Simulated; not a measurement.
# Nudged elastic band run: CH$_{3}$AlFO, charge -1

Input:

```yaml
crystal:
  periodic: [false, false, false]
  atoms:
    - { symbol: C, position_ang: [-0.268436, 0.832147, -0.245818] }
    - { symbol: Al, position_ang: [0.403967, -0.986543, 0.363042] }
    - { symbol: O, position_ang: [1.658144, -1.338577, 1.393715] }
    - { symbol: F, position_ang: [-0.619413, -2.144734, -0.430092] }
    - { symbol: H, position_ang: [-1.143917, 0.778063, -0.931671] }
    - { symbol: H, position_ang: [-0.564026, 1.461941, 0.624563] }
    - { symbol: H, position_ang: [0.533681, 1.397693, -0.773739] }
total_charge: -1
basis:
  gaussian: { orbitals: def2-SVP }
hamiltonian:
  xc: revpbe
neb:
  order_check: false
  images: 7
  f_tol: 0.5
  max_iterations: 60
  initial_path: idpp
  final_atoms:
    - { symbol: C, position_ang: [-0.26047122, 0.83584946, -0.23319376] }
    - { symbol: Al, position_ang: [0.42233834, -0.97297436, 0.38219307] }
    - { symbol: O, position_ang: [1.61289163, -1.35140408, 1.47687592] }
    - { symbol: F, position_ang: [-0.54034965, -2.10717164, -0.51515379] }
    - { symbol: H, position_ang: [0.25378882, 1.69055702, 0.25866279] }
    - { symbol: H, position_ang: [-0.13570219, 0.9607476, -1.33431695] }
    - { symbol: H, position_ang: [-1.35249573, 0.94438599, -0.03506729] }
```

Command:

```bash
$ dft run input.yaml --threads 1 --pin off --max-ram 2048MiB --backend cpu --events-out ev --progress --plain --runs-dir out
```

Output, in part (warnings, iteration lines, the closing report on the highest movable image, with atoms numbered from 0):

```
NEB end point (image 0): max|allowed force component| = 1.398e-3 eV/Å (the criterion of neb.relax_end_points is 1.000e-1)
NEB end point (image 8): max|allowed force component| = 1.999e-3 eV/Å (the criterion of neb.relax_end_points is 1.000e-1)
NEB iter   1: max|band force component| = 4.693e-1 eV/Å  barrier→ = 0.0349 eV  barrier← = 0.0484 eV  CI = image 5  Δτ_max = 0.0000 Å  (246 SCF iters)
Total energy: -12440.16949136 eV, -457.1677965578 hartree
Atom 0 at    -0.437189     0.774686    -0.192211 Å, force     0.210725     0.355674    -0.377777 eV/Å
Atom 1 at     0.466207    -0.945229     0.377787 Å, force    -0.000004    -0.406102     0.006512 eV/Å
Atom 2 at     0.835705    -1.538310     1.887403 Å, force    -0.051539     0.146894     0.007554 eV/Å
Atom 3 at     0.865584    -1.801847    -1.088515 Å, force    -0.072603     0.180392     0.033469 eV/Å
Atom 4 at    -1.516275     0.933673     0.036779 Å, force     0.073250    -0.144834     0.179614 eV/Å
Atom 5 at     0.121678     1.624124     0.270040 Å, force    -0.135024     0.001751     0.128869 eV/Å
Atom 6 at    -0.335710     0.952893    -1.291282 Å, force    -0.024804    -0.133775     0.021758 eV/Å
Dipole moment:    -0.268247     0.510693    -0.628621 e Å
```

The run converged. The threshold of 0.5 eV/Å is loose, so the images may lie well off the minimum-energy path. The order of the stationary point at the top wasn't checked. Limits of this set-up: an anion without diffuse functions, the dipole of an ion depends on the origin.

Final band (atoms are numbered from 1 in the order of the input):

```tsv
image	path coordinate (Å)	energy (kJ/mol)	dihedral H7–C1–Al2–F4 (°)
0	0.00	0.0	-120
1	0.55	0.3	-98
2	1.08	0.9	-76
3	1.61	2.1	-55
4	2.12	3.3	-33
5	2.63	3.4	-11
6	3.15	1.9	12
7	3.69	-0.2	35
8	4.23	-1.3	58
```

The run took 15 s on 1 CPU thread of a shared host.
